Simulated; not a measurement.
Species: Mo V. Configuration: [Kr] 4d2.

Calculated with a radial shooting solver on a logarithmic mesh with Libxc functionals: Dirac Kohn-Sham, PBEsol, spin-unpolarised, spherical densities, finite nucleus; open shells are shared between the two j in proportion to 2j + 1; Fermi nuclear charge, rms radius 4.4091 fm.

Energy parts (eV):
part                       energy
total                 -110034.908
kinetic                114092.225
electron-nucleus      -264090.597
Hartree                 43229.389
exchange-correlation    -3265.925

Orbitals (lengths in bohr, moments of r in powers of bohr; r(max) is where P^2 peaks):
orbital	occ.	eigenvalue (eV)	<1/r>	r(max)
1s1/2	2	-19848.89	43.53	0.02288
2s1/2	2	-2845.332	9.907	0.1298
2p1/2	2	-2621.980	9.886	0.1010
2p3/2	4	-2515.531	9.413	0.1048
3s1/2	2	-524.4628	3.390	0.3839
3p1/2	2	-439.4969	3.290	0.3710
3p3/2	4	-421.9462	3.176	0.3804
3d3/2	4	-271.6509	2.988	0.3206
3d5/2	6	-268.3237	2.959	0.3234
4s1/2	2	-111.1875	1.258	0.9829
4p1/2	2	-86.4270	1.148	1.043
4p3/2	4	-83.7453	1.117	1.066
4d3/2	0.8	-46.4600	0.8680	1.270
4d5/2	1.2	-46.1331	0.8616	1.278

The highest occupied level is 4d5/2 at -46.133 eV. For comparison, the ionisation energy in NIST's Atomic Spectra Database is 54.42 eV (semi-empirical). In exact Kohn-Sham theory the highest level is minus the ionisation energy, but local and semilocal functionals leave it too shallow, through self-interaction and a potential that decays too fast; potentials with the right tail come closer. The density falls to 0.001 e/bohr^3 at r = 3.03 bohr.

Beside tabulated values, note that spin-unpolarised runs miss the spin-polarisation part of the exchange energy of open shells.

The calculation behind this needed 0.11 s (wall time) on one thread (processor not recorded).
